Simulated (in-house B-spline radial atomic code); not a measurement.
Radial electron density of the fermium ion Fm⁷⁺, [Xe] 4f14 5d10 (5f5/2)1 (5f7/2)6 6s2 (6p1/2)1 (6p3/2)4 (8g7/2)1. Level of theory: Dirac-Hartree-Fock, average of the jj configuration, Fermi nucleus of rms radius 5.88517 fm; calculated with an all-electron radial atomic-structure program (B-spline basis).

Columns: r (bohr), 4πr²n(r) (electrons per bohr), bar.

```
  0.0002     4.17 #
0.000259    6.117 #
0.000334    8.786 ##
0.000432    12.51 ###
0.000558    17.58 ####
0.000722    24.47 ######
0.000933    33.57 ########
 0.00121    45.58 ##########
 0.00156    60.38 ##############
 0.00202    78.64 ##################
  0.0026    99.07 ######################
 0.00337    121.3 ###########################
 0.00435    141.7 ################################
 0.00563    157.2 ###################################
 0.00727    163.5 #####################################
  0.0094    159.4 ####################################
  0.0122    148.4 #################################
  0.0157    141.3 ################################
  0.0203    149.3 ##################################
  0.0262    173.5 #######################################
  0.0339    195.7 ############################################
  0.0439      191 ###########################################
  0.0567    166.9 ######################################
  0.0733    165.2 #####################################
  0.0947    191.4 ###########################################
   0.122    184.8 ##########################################
   0.158    137.7 ###############################
   0.205    131.6 ##############################
   0.264    146.3 #################################
   0.342    104.3 #######################
   0.442    58.54 #############
   0.571    51.08 ###########
   0.738    41.33 #########
   0.955    25.02 ######
    1.23    14.57 ###
    1.59    6.619 #
    2.06    1.636 
    2.66   0.1691 
    3.44  0.04915 
    4.45  0.03617 
    5.76  0.03234 
    7.44  0.05492 
    9.62  0.06601 
    12.4   0.1493 
    16.1  0.01464 
    20.8 0.0001047 
    26.9 2.801e-08 
    34.7 4.56e-11
```

On this grid the curve has 5 maxima, near 0.00727, 0.0339, 0.0947, 0.264, 12.4 bohr.

The 6p1/2 radial function P(r) = rR(r), positive near the nucleus, with its small component Q(r) (sign convention: Q ≈ (P' + κP/r)/2c):

```csv
r (bohr),P,Q
0.0002,0.004877,0.01291
0.000334,0.008011,0.01853
0.000558,0.01247,0.02612
0.000933,0.01921,0.03622
0.00156,0.02992,0.04906
0.0026,0.04745,0.06398
0.00435,0.07678,0.07856
0.00727,0.123,0.08616
0.0122,0.1842,0.07528
0.0203,0.2224,0.03573
0.0339,0.1387,-0.0228
0.0567,-0.1418,-0.0479
0.0947,-0.2903,0.0004989
0.158,0.2018,0.03288
0.264,0.2819,-0.0147
0.442,-0.5961,-0.01059
0.738,0.2229,0.01611
1.23,1.083,0.002142
2.06,0.3631,-0.001888
3.44,0.01516,-0.0001258
```

Timing: the calculation behind this took 1.9 s of wall time on one thread (processor not recorded).
